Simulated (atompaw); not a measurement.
## Building the PAW (atompaw) potential for Ag (PBEsol, scalar-relativistic).

| Quantity | Value |
| --- | --- |
| Element | silver |
| Generator | atompaw 4.2.0.5 |
| Type | PAW |
| Functional | PBEsol |
| Relativity | scalar-relativistic |
| Frozen core | [Ar] 3d10 |
| Valence charge | 19 |
| Reference configuration | 4s2 4p6 4d9 5s0 5p0 (charge +2) |
| Partial waves | 4s (bound): rc 1.20 bohr; 5s (bound, empty): rc 1.70 bohr; 4p (bound): rc 1.10 bohr; 5p (bound, empty): rc 1.70 bohr; 4d (bound): rc 1.50 bohr; 4d channel at -1.45 Ry: rc 1.50 bohr |
| Local potential | troulliermartins scheme with l = 3 at 0 Ry, radius 1.30 bohr |
| Core correction | smooth core density matched at 0.90 bohr |
| Augmentation charge | sinc compensation charge, radius 1.35 bohr; PAW radius 1.70 bohr; waves and projectors: custom polynom2 7 10 vanderbiltortho |

All-electron outer shells of the reference configuration (PBEsol, scalar-relativistic, ld1.x):

```tsv
shell	level (eV)	outermost node (bohr)	outermost maximum (bohr)
3d	-381.23	–	0.27
4s	-117.49	0.44	0.82
4p	-80.91	0.44	0.87
4d	-28.89	0.43	1.03
5s	-20.71	1.09	2.20
5p	-14.19	1.22	2.65
```

(1) Estimate the cutoffs (Ry, on a coarse ladder) from which the occupation-weighted sum of valence levels, in a spherical-Bessel basis at the reference potential, stays within 10 and 1 mRy of its value at 400 Ry.

(2) What does a ghost test show?

(3) Is the overlap operator S = 1 + Σ q|β⟩⟨β| positive definite (Bessel basis up to 400 Ry)?

(4) Which valence shell sets the plane-wave cutoff?

Results:

(1) over 300 Ry and over 300 Ry.

(2) No extra level below or beside the all-electron valence levels (s, p, d, f tested).

(3) Yes: its lowest eigenvalue is 0.62 (s channel).

(4) 4p: its level needs over 300 Ry to come within 1 mRy, against 230 Ry for 4d.

Cost: the atompaw run behind this took 2.1 s (wall time) on one thread (processor not recorded).
